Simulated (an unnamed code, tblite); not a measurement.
Cost and result up the ladder for ZrCp2Cl2 (C₁₀H₁₀Cl₂Zr) (23 atoms). Charge 0, multiplicity 1. Geometry: PBE-D4/def2-SVP.

```xyz
23

Zr    0.3221   -0.3134   -0.5308
C    -1.7991   -0.2994    0.8395
C    -1.4530   -1.6670    0.6549
C    -1.6054   -1.9757   -0.7337
C    -2.0311   -0.7998   -1.4020
C    -2.1286    0.2493   -0.4375
H    -1.8145    0.2381    1.7949
H    -1.1264   -2.3649    1.4359
H    -1.3887   -2.9423   -1.2029
H    -2.2019   -0.6978   -2.4794
H    -2.4309    1.2846   -0.6413
C     0.5564    1.7803    0.8448
C     1.4289    1.9600   -0.2625
C     2.4754    0.9947   -0.1633
C     2.2649    0.2371    1.0235
C     1.0711    0.7043    1.6410
H    -0.3412    2.3732    1.0600
H     1.3011    2.6860   -1.0736
H     3.2843    0.8455   -0.8886
H     2.8870   -0.5943    1.3733
H     0.6415    0.3260    2.5768
Cl    1.5762   -2.3881   -0.5769
Cl    0.5118    0.3637   -2.8522
```

The unnamed code on 4 threads of Arm Neoverse V2 on a shared host; xTB runs through tblite. Times are rough, summed over both states, and most runs start from the orbitals of an earlier one. PBE0-D4/def2-SVP serves as the yardstick here, not as an exact answer. The other state is a doublet.

In the def2 sets Zr takes a core potential; there is no spin–orbit coupling. The xTB rows come from tblite.

Raw xTB energies of ions are shifted by several eV.

```json
{"level": "GFN2-xTB", "functions": "77", "wall time": "-", "vertical IE (eV)": "12.74", "difference from PBE0-D4/def2-SVP (eV)": "4.20"}
{"level": "GFN1-xTB", "functions": "87", "wall time": "-", "vertical IE (eV)": "13.96", "difference from PBE0-D4/def2-SVP (eV)": "5.42"}
{"level": "PBE-D4/def2-SVP", "functions": "257", "wall time": "19 s", "vertical IE (eV)": "8.17", "difference from PBE0-D4/def2-SVP (eV)": "-0.38"}
{"level": "PBE0-D4/def2-SVP", "functions": "257", "wall time": "41 s", "vertical IE (eV)": "8.54", "difference from PBE0-D4/def2-SVP (eV)": "0.00"}
```
